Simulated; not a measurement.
Gas-phase reaction in SMILES: CC(F)F [1,1-difluoroethane] -> [CH2]C(F)F + H atom (the C-H bond at the site shown breaks; other sites are not compared here)
Geometries: B3LYP-D3(BJ)/def2-TZVP minima from the program, one conformer each, not searched for the lowest.
Geometry of the first species:
```
C
F 1 1.3715
F 1 1.3715 2 106.89
H 1 1.0926 2 107.35 3 114.92
C 1 1.5017 4 114.35 3 122.69
H 5 1.0898 1 109.82 4 -59.97
H 5 1.0898 6 109.06 1 -120.39
H 5 1.0899 6 109.32 7 -119.48
```
Charge 0, spin multiplicity 1.

Quantity: bond dissociation energy (electronic energy difference), in kcal/mol. Cores are frozen in the correlated levels unless marked. Open shells are spin-unrestricted. No spin-orbit coupling. Non-relativistic. Basis-set limits of correlation are two-point, X^-3; Hartree-Fock from the larger set (for Q and 5 zeta extrapolated as (X+1)exp(-9√X)).

```
level       program  bond dissociation energy (kcal/mol)
----------  -------  -----------------------------------
HF/cc-pVTZ  unnamed                                 86.3
```

Problem. What does CCSD(T)/CBS(cc-pVQZ,cc-pV5Z) give?

Solution. 112.8 kcal/mol, so HF/cc-pVTZ differs from it by -26.5 kcal/mol.
